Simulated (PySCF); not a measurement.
C₃H₆Cl, doublet, geometry from GFN2-xTB; HF/6-31G, IEF-PCM(water) (PySCF).

This input is right and runs as meant.

PySCF was given this input:
```python
from pyscf import gto, scf, solvent

mol = gto.M(
    atom='''
C     0.83519170   -0.01173686   -0.93776301
C     2.08474253   -0.17763721   -0.16953693
C    -0.25450716    0.77739373   -0.46643008
H     0.67704263   -0.66350502   -1.78253322
H     2.08522732   -1.13752773    0.35804127
Cl   -1.35014793   -0.28336693    0.71590498
H     2.94854628   -0.18908383   -0.83515052
H     2.20315945    0.61218429    0.56844018
H     0.02373643    1.60046062    0.18458636
H    -0.97775952    1.06659151   -1.22138880
''',
    basis='6-31g',
    spin=1,
    verbose=3,
)

mf = scf.UHF(mol)
mf = mf.PCM()
mf.with_solvent.method = 'IEF-PCM'
mf.with_solvent.eps = 78.3553
mf.kernel()
```

It converges to -576.48423 Eh.

Edit:
```diff
 mf.with_solvent.method = 'IEF-PCM'
-mf.with_solvent.eps = 78.3553
+mf.with_solvent.eps = 'water'
 mf.kernel()
```

**Question.** Predict the outcome of the edited job.

**Answer.** Eps was given the solvent's name. The run stops with an error: `TypeError: unsupported operand type(s) for -: 'str' and 'float'`.

Edit:
```diff
 mf = mf.PCM()
-mf.with_solvent.method = 'IEF-PCM'
+mf.with_solvent.method = 'IEFPCM-SMD'
 mf.with_solvent.eps = 78.3553
```

**Question.** What happens when this is run?

**Answer.** The model's name is misspelt. The run stops with an error: `RuntimeError: Unknown implicit solvent model: IEFPCM-SMD`.
